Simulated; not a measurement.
Nudged elastic band run: CH7GeN

input.yaml

```yaml
crystal:
  periodic: [false, false, false]
  atoms:
    - { symbol: Ge, position_ang: [-0.591413, -0.073564, -0.39913] }
    - { symbol: C, position_ang: [1.160013, 0.804697, -0.437666] }
    - { symbol: "N", position_ang: [-0.804237, -0.78811, 1.298568] }
    - { symbol: H, position_ang: [-0.124844, -1.513799, 1.525213] }
    - { symbol: H, position_ang: [-0.672138, -1.119442, -1.549991] }
    - { symbol: H, position_ang: [-1.741651, 0.941396, -0.581122] }
    - { symbol: H, position_ang: [1.331739, 1.288372, -1.411176] }
    - { symbol: H, position_ang: [1.961205, 0.067744, -0.271569] }
    - { symbol: H, position_ang: [1.213572, 1.56494, 0.355477] }
    - { symbol: H, position_ang: [-1.732246, -1.172333, 1.471396] }
basis:
  gaussian: { orbitals: def2-SVP }
hamiltonian:
  xc: b3lyp
  dispersion: d4
neb:
  order_check: false
  images: 5
  f_tol: 0.05
  max_iterations: 60
  final_atoms:
    - { symbol: Ge, position_ang: [-2.51463811, -0.87192928, -0.57944664] }
    - { symbol: C, position_ang: [2.16678868, 0.96324151, 0.29643114] }
    - { symbol: "N", position_ang: [-1.0322585, -0.69097299, 0.2546363] }
    - { symbol: H, position_ang: [1.15933677, 0.5210132, 0.27088011] }
    - { symbol: H, position_ang: [-3.5536008, -2.01765315, -0.47494439] }
    - { symbol: H, position_ang: [-2.89327379, 0.22814592, -1.57693453] }
    - { symbol: H, position_ang: [2.30061944, 1.6282468, -0.57017691] }
    - { symbol: H, position_ang: [2.92569994, 0.16744524, 0.25921387] }
    - { symbol: H, position_ang: [2.29773217, 1.54442008, 1.22150775] }
    - { symbol: H, position_ang: [-0.85640582, -1.47205633, 0.89883331] }
  initial_path:
    images:
      - { positions_ang: [[-0.591413, -0.073564, -0.39913], [1.160013, 0.804697, -0.437666], [-0.804237, -0.78811, 1.298568], [-0.124844, -1.513799, 1.525213], [-0.672138, -1.119442, -1.549991], [-1.741651, 0.941396, -0.581122], [1.331739, 1.288372, -1.411176], [1.961205, 0.067744, -0.271569], [1.213572, 1.56494, 0.355477], [-1.732246, -1.172333, 1.471396]] }
      - { positions_ang: [[-0.73153039, -0.11609345, -0.4379619], [1.14108597, 0.714242, -0.32761841], [-0.81389331, -0.73843331, 1.2612174], [0.04800036, -1.08458908, 1.29670128], [-0.74623674, -1.1274195, -1.6100495], [-1.80975707, 0.93994709, -0.70802262], [1.31310017, 1.2501458, -1.26726463], [1.9343071, -0.03189425, -0.23829223], [1.23430108, 1.4438325, 0.48344073], [-1.56937717, -1.2498368, 1.5478499]] }
      - { positions_ang: [[-0.87164779, -0.15862291, -0.4767938], [1.12215895, 0.623787, -0.21757082], [-0.82354962, -0.68875662, 1.22386679], [0.22084473, -0.65537915, 1.06818955], [-0.82033549, -1.13539701, -1.67010801], [-1.87786315, 0.93849818, -0.83492325], [1.29446133, 1.2119196, -1.12335326], [1.90740921, -0.1315325, -0.20501546], [1.25503016, 1.32272501, 0.61140445], [-1.40650833, -1.32734059, 1.62430381]] }
      - { positions_ang: [[-1.01176518, -0.20115236, -0.5156257], [1.10323192, 0.533332, -0.10752324], [-0.83320593, -0.63907994, 1.18651619], [0.39368909, -0.22616923, 0.83967783], [-0.89443423, -1.14337451, -1.73016651], [-1.94596922, 0.93704927, -0.96182387], [1.2758225, 1.17369341, -0.97944189], [1.88051131, -0.23117076, -0.17173869], [1.27575924, 1.20161751, 0.73936818], [-1.2436395, -1.40484439, 1.70075771]] }
      - { positions_ang: [[-1.51272282, -0.42474467, -0.53689935], [1.45775084, 0.67663517, 0.02712822], [-0.89955679, -0.65637762, 0.87588956], [0.64890498, 0.02289158, 0.65007859], [-1.78082309, -1.43480072, -1.31175914], [-2.26173741, 0.70074815, -1.16686076], [1.61742148, 1.3252112, -0.84302023], [2.22890752, -0.09829876, -0.02808784], [1.61641688, 1.31588503, 0.90008137], [-1.1145616, -1.42724837, 1.43344958]] }
      - { positions_ang: [[-2.01368047, -0.64833697, -0.55817299], [1.81226976, 0.81993834, 0.16177968], [-0.96590764, -0.6736753, 0.56526293], [0.90412088, 0.27195239, 0.46047935], [-2.66721195, -1.72622694, -0.89335177], [-2.5775056, 0.46444704, -1.37189765], [1.95902046, 1.476729, -0.70659857], [2.57730373, 0.03457324, 0.11556301], [1.95707453, 1.43015256, 1.06079456], [-0.98548371, -1.44965235, 1.16614144]] }
      - { positions_ang: [[-2.51463811, -0.87192928, -0.57944664], [2.16678868, 0.96324151, 0.29643114], [-1.0322585, -0.69097299, 0.2546363], [1.15933677, 0.5210132, 0.27088011], [-3.5536008, -2.01765315, -0.47494439], [-2.89327379, 0.22814592, -1.57693453], [2.30061944, 1.6282468, -0.57017691], [2.92569994, 0.16744524, 0.25921387], [2.29773217, 1.54442008, 1.22150775], [-0.85640582, -1.47205633, 0.89883331]] }
```

Launched with:

```bash
$ dft run input.yaml --threads 2 --pin off --max-ram 3072MiB --backend cpu --events-out ev --progress --plain --runs-dir out
```

Output, in part (warnings, iteration lines):

```
NEB end point (image 0): max|allowed force component| = 1.848e-2 eV/Å (the criterion of neb.relax_end_points is 1.000e-2)
NEB end point (image 6): max|allowed force component| = 2.691e-2 eV/Å (the criterion of neb.relax_end_points is 1.000e-2)
NEB iter   1: max|band force component| = 6.776e0 eV/Å  barrier→ = 5.4558 eV  barrier← = 3.5025 eV  Δτ_max = 0.2000 Å  (176 SCF iters)
NEB iter   2: max|band force component| = 2.852e0 eV/Å  barrier→ = 3.8424 eV  barrier← = 1.8890 eV  Δτ_max = 0.1994 Å  (141 SCF iters)
NEB iter   3: max|band force component| = 2.108e0 eV/Å  barrier→ = 4.3234 eV  barrier← = 2.3701 eV  Δτ_max = 0.2000 Å  (138 SCF iters)
NEB iter   4: max|band force component| = 2.053e0 eV/Å  barrier→ = 4.6751 eV  barrier← = 2.7217 eV  Δτ_max = 0.1979 Å  (144 SCF iters)
NEB iter   5: max|band force component| = 1.394e0 eV/Å  barrier→ = 4.9487 eV  barrier← = 2.9953 eV  Δτ_max = 0.1970 Å  (149 SCF iters)
NEB iter   6: max|band force component| = 2.108e0 eV/Å  barrier→ = 4.8462 eV  barrier← = 2.8929 eV  Δτ_max = 0.1009 Å  (172 SCF iters)
NEB iter   7: max|band force component| = 1.860e0 eV/Å  barrier→ = 4.3574 eV  barrier← = 2.4040 eV  Δτ_max = 0.1002 Å  (135 SCF iters)
NEB iter   8: max|band force component| = 1.910e0 eV/Å  barrier→ = 3.8161 eV  barrier← = 1.8628 eV  Δτ_max = 0.0988 Å  (127 SCF iters)
NEB iter   9: max|band force component| = 1.771e0 eV/Å  barrier→ = 3.4222 eV  barrier← = 1.4689 eV  Δτ_max = 0.1005 Å  (128 SCF iters)
NEB iter  10: max|band force component| = 1.373e0 eV/Å  barrier→ = 3.1266 eV  barrier← = 1.1732 eV  Δτ_max = 0.1005 Å  (125 SCF iters)
NEB iter  11: max|band force component| = 1.764e0 eV/Å  barrier→ = 3.2282 eV  barrier← = 1.2749 eV  Δτ_max = 0.0501 Å  (132 SCF iters)
NEB iter  12: max|band force component| = 1.164e0 eV/Å  barrier→ = 3.1610 eV  barrier← = 1.2077 eV  Δτ_max = 0.1001 Å  (125 SCF iters)
NEB iter  13: max|band force component| = 1.075e0 eV/Å  barrier→ = 3.1442 eV  barrier← = 1.1909 eV  Δτ_max = 0.1996 Å  (136 SCF iters)
NEB iter  14: max|band force component| = 1.028e0 eV/Å  barrier→ = 3.0393 eV  barrier← = 1.0860 eV  Δτ_max = 0.1997 Å  (135 SCF iters)
NEB iter  15: max|band force component| = 8.356e-1 eV/Å  barrier→ = 2.9465 eV  barrier← = 0.9931 eV  Δτ_max = 0.2000 Å  (138 SCF iters)
NEB iter  16: max|band force component| = 7.274e-1 eV/Å  barrier→ = 2.7986 eV  barrier← = 0.8452 eV  Δτ_max = 0.1990 Å  (133 SCF iters)
NEB iter  17: max|band force component| = 6.984e-1 eV/Å  barrier→ = 2.6965 eV  barrier← = 0.7432 eV  Δτ_max = 0.1977 Å  (138 SCF iters)
NEB iter  18: max|band force component| = 7.221e-1 eV/Å  barrier→ = 2.5836 eV  barrier← = 0.6303 eV  Δτ_max = 0.1982 Å  (137 SCF iters)
NEB iter  19: max|band force component| = 7.021e-1 eV/Å  barrier→ = 2.5238 eV  barrier← = 0.5705 eV  Δτ_max = 0.1996 Å  (135 SCF iters)
NEB iter  20: max|band force component| = 8.201e-1 eV/Å  barrier→ = 2.5284 eV  barrier← = 0.5751 eV  Δτ_max = 0.2000 Å  (135 SCF iters)
NEB iter  21: max|band force component| = 8.032e-1 eV/Å  barrier→ = 2.7128 eV  barrier← = 0.7594 eV  Δτ_max = 0.1977 Å  (138 SCF iters)
NEB iter  22: max|band force component| = 8.767e-1 eV/Å  barrier→ = 2.9443 eV  barrier← = 0.9910 eV  Δτ_max = 0.2000 Å  (134 SCF iters)
NEB iter  23: max|band force component| = 8.771e-1 eV/Å  barrier→ = 3.3755 eV  barrier← = 1.4221 eV  Δτ_max = 0.2000 Å  (133 SCF iters)
NEB iter  24: max|band force component| = 5.807e-1 eV/Å  barrier→ = 3.4976 eV  barrier← = 1.5442 eV  Δτ_max = 0.2000 Å  (135 SCF iters)
NEB iter  25: max|band force component| = 7.096e-1 eV/Å  barrier→ = 3.2854 eV  barrier← = 1.3320 eV  Δτ_max = 0.1879 Å  (132 SCF iters)
NEB iter  26: max|band force component| = 1.050e0 eV/Å  barrier→ = 3.8026 eV  barrier← = 1.8492 eV  Δτ_max = 0.1978 Å  (134 SCF iters)
NEB iter  27: max|band force component| = 1.600e0 eV/Å  barrier→ = 4.7834 eV  barrier← = 2.8300 eV  Δτ_max = 0.1006 Å  (128 SCF iters)
NEB iter  28: max|band force component| = 1.470e0 eV/Å  barrier→ = 4.8254 eV  barrier← = 2.8720 eV  Δτ_max = 0.1984 Å  (132 SCF iters)
NEB iter  29: max|band force component| = 1.590e0 eV/Å  barrier→ = 5.2490 eV  barrier← = 3.2956 eV  Δτ_max = 0.1988 Å  (130 SCF iters)
NEB iter  30: max|band force component| = 1.897e0 eV/Å  barrier→ = 5.9395 eV  barrier← = 3.9861 eV  Δτ_max = 0.1988 Å  (141 SCF iters)
NEB iter  31: max|band force component| = 1.567e0 eV/Å  barrier→ = 5.3862 eV  barrier← = 3.4329 eV  Δτ_max = 0.2000 Å  (132 SCF iters)
NEB iter  32: max|band force component| = 8.837e-1 eV/Å  barrier→ = 4.4075 eV  barrier← = 2.4542 eV  Δτ_max = 0.1976 Å  (140 SCF iters)
NEB iter  33: max|band force component| = 9.056e-1 eV/Å  barrier→ = 3.9340 eV  barrier← = 1.9807 eV  Δτ_max = 0.1977 Å  (131 SCF iters)
NEB iter  34: max|band force component| = 1.053e0 eV/Å  barrier→ = 3.6555 eV  barrier← = 1.7022 eV  Δτ_max = 0.1001 Å  (129 SCF iters)
NEB iter  35: max|band force component| = 7.912e-1 eV/Å  barrier→ = 3.4463 eV  barrier← = 1.4929 eV  Δτ_max = 0.1002 Å  (126 SCF iters)
NEB iter  36: max|band force component| = 5.675e-1 eV/Å  barrier→ = 3.1759 eV  barrier← = 1.2225 eV  Δτ_max = 0.2000 Å  (125 SCF iters)
NEB iter  37: max|band force component| = 5.544e-1 eV/Å  barrier→ = 2.6261 eV  barrier← = 0.6727 eV  CI = image 3  Δτ_max = 0.1978 Å  (134 SCF iters)
NEB iter  38: max|band force component| = 6.105e-1 eV/Å  barrier→ = 2.4579 eV  barrier← = 0.5045 eV  CI = image 3  Δτ_max = 0.1971 Å  (127 SCF iters)
NEB iter  39: max|band force component| = 6.458e-1 eV/Å  barrier→ = 2.3921 eV  barrier← = 0.4387 eV  CI = image 3  Δτ_max = 0.1971 Å  (128 SCF iters)
NEB iter  40: max|band force component| = 7.061e-1 eV/Å  barrier→ = 2.3789 eV  barrier← = 0.4255 eV  CI = image 3  Δτ_max = 0.2000 Å  (128 SCF iters)
NEB iter  41: max|band force component| = 7.885e-1 eV/Å  barrier→ = 2.3845 eV  barrier← = 0.4311 eV  CI = image 3  Δτ_max = 0.1996 Å  (129 SCF iters)
NEB iter  42: max|band force component| = 1.089e0 eV/Å  barrier→ = 2.5263 eV  barrier← = 0.5729 eV  CI = image 3  Δτ_max = 0.2000 Å  (126 SCF iters)
NEB iter  43: max|band force component| = 1.084e0 eV/Å  barrier→ = 2.5009 eV  barrier← = 0.5475 eV  CI = image 3  Δτ_max = 0.1966 Å  (130 SCF iters)
NEB iter  44: max|band force component| = 1.117e0 eV/Å  barrier→ = 2.5098 eV  barrier← = 0.5565 eV  CI = image 3  Δτ_max = 0.1975 Å  (130 SCF iters)
NEB iter  45: max|band force component| = 1.309e0 eV/Å  barrier→ = 2.4077 eV  barrier← = 0.4543 eV  CI = image 3  Δτ_max = 0.1974 Å  (126 SCF iters)
NEB iter  46: max|band force component| = 1.438e0 eV/Å  barrier→ = 2.3124 eV  barrier← = 0.3590 eV  CI = image 3  Δτ_max = 0.1967 Å  (127 SCF iters)
NEB iter  47: max|band force component| = 1.387e0 eV/Å  barrier→ = 2.2197 eV  barrier← = 0.2664 eV  CI = image 3  Δτ_max = 0.1960 Å  (132 SCF iters)
NEB iter  48: max|band force component| = 1.375e0 eV/Å  barrier→ = 2.1549 eV  barrier← = 0.2016 eV  CI = image 3  Δτ_max = 0.1993 Å  (128 SCF iters)
NEB iter  49: max|band force component| = 1.534e0 eV/Å  barrier→ = 2.1250 eV  barrier← = 0.1717 eV  CI = image 3  Δτ_max = 0.1989 Å  (129 SCF iters)
NEB iter  50: max|band force component| = 1.801e0 eV/Å  barrier→ = 2.1495 eV  barrier← = 0.1962 eV  CI = image 3  Δτ_max = 0.2000 Å  (128 SCF iters)
NEB iter  51: max|band force component| = 1.797e0 eV/Å  barrier→ = 2.1465 eV  barrier← = 0.1931 eV  CI = image 3  Δτ_max = 0.1967 Å  (132 SCF iters)
NEB iter  52: max|band force component| = 1.527e0 eV/Å  barrier→ = 2.1113 eV  barrier← = 0.1579 eV  CI = image 3  Δτ_max = 0.1976 Å  (130 SCF iters)
NEB iter  53: max|band force component| = 1.376e0 eV/Å  barrier→ = 2.0894 eV  barrier← = 0.1360 eV  CI = image 3  Δτ_max = 0.1985 Å  (131 SCF iters)
NEB iter  54: max|band force component| = 1.354e0 eV/Å  barrier→ = 2.0923 eV  barrier← = 0.1390 eV  CI = image 3  Δτ_max = 0.1986 Å  (137 SCF iters)
NEB iter  55: max|band force component| = 1.667e0 eV/Å  barrier→ = 2.1702 eV  barrier← = 0.2168 eV  CI = image 3  Δτ_max = 0.2000 Å  (134 SCF iters)
NEB iter  56: max|band force component| = 2.176e0 eV/Å  barrier→ = 2.4871 eV  barrier← = 0.5337 eV  CI = image 3  Δτ_max = 0.1963 Å  (134 SCF iters)
NEB iter  57: max|band force component| = 2.362e0 eV/Å  barrier→ = 2.9165 eV  barrier← = 0.9632 eV  CI = image 3  Δτ_max = 0.2000 Å  (132 SCF iters)
NEB iter  58: max|band force component| = 2.682e0 eV/Å  barrier→ = 3.1598 eV  barrier← = 1.2065 eV  CI = image 3  Δτ_max = 0.1993 Å  (133 SCF iters)
NEB iter  59: max|band force component| = 2.637e0 eV/Å  barrier→ = 3.2588 eV  barrier← = 1.3055 eV  CI = image 3  Δτ_max = 0.1974 Å  (136 SCF iters)
NEB iter  60: max|band force component| = 2.556e0 eV/Å  barrier→ = 3.3218 eV  barrier← = 1.3684 eV  CI = image 3  Δτ_max = 0.1977 Å  (132 SCF iters)
Error: NEB band did not converge after 60 iterations: max|band force component| = 2.56e0 eV/Å (threshold 5.0e-2); raise `neb.max_iterations` in a new run, which can start from the last band evaluated (`neb.initial_path`, with `crystal.atoms` and `neb.final_atoms` set to its first and last images), …
```

The run ended unconverged. The band didn't meet its force threshold, so its energies are provisional: the largest band force was still 2.56 eV/Å, and over the last iterations the top moved between 3.16 and 3.32 eV. Neighbouring images lie up to 2.9 Å apart, so the band is torn or far too coarse. The orbitals stay closed-shell, which can raise the energy where a bond breaks towards radicals; this wasn't checked here.

Final band (atoms are numbered from 1 in the order of the input):

```
image  path coordinate (Å)  energy (eV)  Ge1–C2 (Å)  N3–H4 (Å)  C2–H4 (Å)
    0                 0.00         0.00        1.96       1.02       3.30
    1                 2.41         0.02        1.96       1.02       3.96
    2                 4.83         1.07        2.17       1.02       2.29
    3                 7.25         3.32        3.77       1.43       1.39
    4                10.19         2.00        3.71       3.36       1.10
    5                13.14         1.96        4.22       2.54       1.10
    6                16.09         1.95        5.10       2.50       1.10
```

Time of the run: 16 min on 2 threads of Arm Neoverse N1 (shared host), peak memory 0.21 GiB.
